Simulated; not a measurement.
Results of a calculation; reference values are marked as such.
Problem. The rutherfordium ion Rf4+, [Rn] 5f14. Level of theory: non-relativistic Kohn-Sham, PBE, spin-polarised, spherical densities, point nucleus (a radial shooting solver on a logarithmic mesh with Libxc functionals). Every spin shell is full or empty, so the densities are truly spherical. Functionals are evaluated on that one density, not self-consistently. Rank these orbital-free kinetic functionals by their error against the exact value of the orbitals, and give that value: Thomas-Fermi, TF + vW, TF + vW/9, TF + vW/5, LC94, APBEK, revAPBEK, Perdew 92, Thakkar, Pearson, LKT, DePristo-Kress, Ernzerhof.

Solution. Exact: 34333.0 hartree. From best to worst, with 100 (|E| - |E exact|)/|E exact| (equal figures are ties): LC94 +0.04, APBEK +0.06, revAPBEK +0.18, DePristo-Kress -0.19, Ernzerhof -0.45, Perdew 92 -0.62, TF + vW/9 -0.63, Pearson -0.75, Thakkar -0.84, TF + vW/5 +2.25, Thomas-Fermi -4.23, LKT +14.43, TF + vW +28.17.

Timing: the run behind this took 0.27 s of wall time on one thread (processor not recorded).
